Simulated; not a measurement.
Harmonic frequencies (cm⁻¹) at PBE0-D4/def2-TZVP from the program: 35, 91, 128, 175, 199, 296, 302, 320, 446, 493, 616, 675, 722, 830, 887, 909, 931, 953, 959, 1281, 1451, 1452, 2221, 2227, 3057, 3144, 3147.

Each molecule was computed in one conformer, which needn't be the lowest.

Question: Which molecule is it?
A. `[SiH3][SiH2][SiH3]`
B. `C[SiH2][Si](F)(F)F`
C. `C[SiH2]C(F)(F)F`
D. `F[SiH2]C[SiH](F)F`

Answer: B.

Wall times of runs on species here: PBE0-D4/def2-TZVP vibrational analysis (4 runs), 52 s to 4.8 min each. They ran on 4 threads of various Arm Neoverse and Intel Xeon processors (where recorded). Some shared hosts; development build.
